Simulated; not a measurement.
`CN([SiH2]F)[SiH](O)O` + `O[SiH2]O` → `O[SiH2]O[SiH](O)O` + `CN[SiH2]F`  (ligand exchange at the Si–N bond)

Calculated with an electronic-structure code (gas phase, PBE0-D4/def2-TZVP geometries, no zero-point term in ΔE). CCSD(T)/CBS adds triple-zeta CCSD(T) − MP2 to the extrapolated MP2 energy (def2 sets, frozen cores). Each species was taken in one conformer, which may not be the lowest.

| level | ΔE (kJ/mol) |
| --- | --- |
| HF/def2-QZVPP | -86.3 |
| MP2/def2-QZVPP | -64.2 |
| SCS-MP2/def2-QZVPP | -67.9 |
| HF/CBS(def2) | -86.6 |

(1) What does CCSD(T)/CBS give? (Best estimate.)

Largest T1 diagnostic among the species: 0.012.

Answers

(1) The calculation gave: -66.0 kJ/mol. The listed levels differ from it by -20.3, 1.8, -1.9, -20.6 kJ/mol.

The D4 term adds +6.1 kJ/mol with B3LYP and +3.4 kJ/mol with PBE0; it sums over pairs of atoms, weighted by their polarisabilities, and B3LYP, whose exchange is more repulsive, gets the larger term. From PBE to PBE0 (25 % exact exchange), in def2-TZVPP and without D4, ΔE moves by −3.5 kJ/mol.

B3LYP here is the variant with VWN-RPA as its local correlation; programs differ in this.

CCSD(T)/CBS has its own doubt, a few kJ/mol and more with outer-core shells, so smaller differences from it don't rank the levels.

Wall-clock times of runs on species here (7 to 15 atoms): PBE0-D4/def2-TZVPP single point (4 runs), 0.9 to 16 s each on 2 to 4 threads, plus one NVIDIA H100 GPU for 2 of the runs; PBE0-D4/def2-TZVP vibrational analysis (2 runs), 27 s to 3.2 min each on 2 to 4 threads. They ran on AMD EPYC 7R13 or Arm Neoverse V1. The hosts and some GPUs were shared, and the program was a development build.
